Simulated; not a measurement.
Results of a calculation; reference values are marked as such.
Hs XI, 98 electrons, occupied as [Xe] 4f14 5d9 5f14 6s2 6p5 (not the ground configuration).

Code: a radial shooting solver on a logarithmic mesh with Libxc functionals. Model: scalar-relativistic Kohn-Sham, PBE, spin-polarised, spherical densities, finite nucleus; open shells are filled with parallel spins first (spin-orbit coupling, left out, can overturn this in heavy ions); Fermi nuclear charge, rms radius 5.97 fm (estimated from 0.836 A^(1/3) + 0.57 fm).

Energy parts (Ry):
| part | energy |
|---|---|
| total | -84984.8714 |
| kinetic | 109164.6404 |
| electron-nucleus | -222389.0493 |
| Hartree | 29500.2261 |
| exchange-correlation | -1260.6887 |

Orbitals (lengths in bohr, moments of r in powers of bohr):
orbital  occ.  eigenvalue (Ry)  <1/r>       <r^4>      <r^2>      <r>
1s up       1        -12809.91  170.6   7.843e-08  0.0001598  0.01051
1s down     1        -12809.90  170.6   7.843e-08  0.0001598  0.01051
2s up       1        -2570.953  40.31   9.792e-06   0.002334  0.04408
2s down     1        -2570.926  40.31   9.792e-06   0.002334  0.04408
2p up       3        -1983.778  29.84  0.00001107   0.002340  0.04358
2p down     3        -1983.751  29.84  0.00001107   0.002340  0.04358
3s up       1        -690.1441  14.50   0.0003465    0.01511   0.1147
3s down     1        -690.1287  14.50   0.0003465    0.01511   0.1147
3p up       3        -532.5462  11.65   0.0004871    0.01763   0.1231
3p down     3        -532.5303  11.65   0.0004871    0.01763   0.1231
3d up       5        -429.1887  10.56   0.0003888    0.01498   0.1133
3d down     5        -429.1658  10.56   0.0003888    0.01498   0.1133
4s up       1        -200.9757  6.353    0.006523    0.06769   0.2449
4s down     1        -200.9475  6.353    0.006523    0.06769   0.2449
4p up       3        -149.8767  5.270     0.01017    0.08391   0.2719
4p down     3        -149.8517  5.270     0.01017    0.08390   0.2719
4d up       5        -110.4919  4.729     0.01238    0.09046   0.2807
4d down     5        -110.4632  4.729     0.01237    0.09044   0.2806
4f up       7        -72.80127  4.378     0.01158    0.08275   0.2677
4f down     7        -72.77242  4.379     0.01157    0.08272   0.2677
5s up       1        -58.41838  2.995     0.09717     0.2647   0.4867
5s down     1        -58.33356  2.996     0.09711     0.2646   0.4866
5p up       3        -41.56009  2.486      0.1718     0.3495   0.5582
5p down     3        -41.46773  2.487      0.1718     0.3494   0.5582
5d up       5        -27.42096  2.121      0.2983     0.4516   0.6317
5d down     4        -27.32857  2.121      0.2983     0.4515   0.6317
6s up       1        -18.50372  1.372       1.621      1.086   0.9891
6s down     1        -18.41279  1.373       1.621      1.086   0.9890
5f up       7        -14.31944  1.689      0.7471     0.6775   0.7651
5f down     7        -14.22781  1.690      0.7476     0.6774   0.7650
6p up       3        -13.78951  1.111       3.323      1.552    1.183
6p down     2        -13.69644  1.110       3.344      1.556    1.184

The highest occupied level is 6p down at -186.35 eV. The electron density at the nucleus is 2.821e+07 e/bohr^3 (large components only). Summed over all electrons, <r^2> = 29.12 bohr^2, which gives a Langevin (diamagnetic) susceptibility term of -23.1 x 10^-6 cm^3/mol. Spin moment in Bohr magnetons: 2. The density falls to 0.001 e/bohr^3 at r = 2.45 bohr. The spin density at the nucleus is -59.47 e/bohr^3 (1s -11.50, 2s -18.50, 3s 10.88, 4s 19.67, 5s -41.49, 6s -18.52).

Time and hardware: the calculation behind this took 0.42 s of wall time on one thread (processor not recorded).
